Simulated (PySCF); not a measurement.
Question: Give a PBE0-D3(BJ)/def2-SVP geometry of `ClC[C@H]1BCCCC1`.

Answer: 
```xyz
20
C6H12BCl angstrom
Cl     3.4211    0.1262    1.1561
C      2.3689    0.0645   -0.3045
C      0.9154    0.3477    0.0008
B      0.0342    0.6566   -1.2617
C     -1.5170    0.4918   -1.1715
C     -2.0109   -0.4728   -0.0914
C     -1.2115   -0.3515    1.2019
C      0.2745   -0.6216    0.9967
H      2.5015   -0.9414   -0.7292
H      2.7805    0.7954   -1.0129
H      0.8768    1.3714    0.4509
H      0.5458    1.1479   -2.2485
H     -1.9728    0.2942   -2.1559
H     -1.8465    1.5286   -0.9329
H     -3.0843   -0.3212    0.1095
H     -1.9201   -1.5086   -0.4647
H     -1.6122   -1.0463    1.9574
H     -1.3432    0.6630    1.6229
H      0.4062   -1.6539    0.6219
H      0.8131   -0.5797    1.9566
```

Orientation and origin are arbitrary. Atoms count from 1 in this order. The 6-membered ring C3–B4–C5–C6–C7–C8 has internal angles of 112.3° to 119.3°; it is puckered, 0.19 Å rms from its mean plane, widest ring torsion 60°. B4 (three-coordinate boron) is planar (angles 120.5°, 119.7° and 119.3°, sum 359.6°, 0.05 Å off the plane of its three neighbours). Of the pairs four or more bonds apart, Cl1···H20 is among the closest relative to their van der Waals radii: 2.82 Å, 96 % of the sum of Bondi's values.

Bonds between heavy atoms (Å): Cl1–C2 1.801, C2–C3 1.512, C3–B4 1.570, B4–C5 1.562, C5–C6 1.530, C6–C7 1.525, C7–C8 1.524, C3–C8 1.530.

Computed with PySCF, PBE0-D3(BJ)/def2-SVP geometry optimisation, gas phase.

Point group: C1 (no symmetry element, even within 0.4 Å). No frequency check. One conformer, not necessarily the lowest (Cl1–C2–C3–B4 166°, C2–C3–B4–C5 160°, C3–B4–C5–C6 -24°, B4–C5–C6–C7 40°, C5–C6–C7–C8 -59°).

Run time: the PBE0-D3(BJ)/def2-SVP geometry optimisation behind this (20 atoms in its input) needed 4.6 min of wall time on one thread of Arm Neoverse N1, with a peak memory of 0.74 GiB. The host was shared with other jobs, which can slow a run.
